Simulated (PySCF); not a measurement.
C₂H₃O₂, SMILES CC(=O)[O-], charge -1. Atoms are numbered in the order given.

```xyz
7

C     -1.3351    -0.1565    -0.0089
C      0.2059     0.0177     0.0003
O      0.8850    -1.0290    -0.0935
O      0.6052     1.1997     0.1030
H     -1.7554     0.2479     0.9256
H     -1.6240    -1.2119    -0.1156
H     -1.7672     0.4310    -0.8345
```
Charge -1, spin multiplicity 1.

Geometry optimised at PBE0-D3(BJ)/def2-SVPD.

Two levels are set side by side: PBE/pcJ-1 (PySCF) and PBE0/pcJ-1 (PySCF). One-bond couplings, all four terms, same geometry. Isotopes: 13C, 17O, 1H. Differences are taken from unrounded values.

```tsv
quantity	PBE0	PBE	PBE minus PBE0
¹J(C1,C2) (Hz)	45.9	40.1	-5.8
¹J(C1,H5) (Hz)	117.0	113.2	-3.8
¹J(C1,H6) (Hz)	122.2	118.3	-3.9
¹J(C1,H7) (Hz)	117.3	113.4	-3.8
```

Rough cost on one machine, each run with all the roots and properties that it gave: PBE0 against PBE about 3 times.
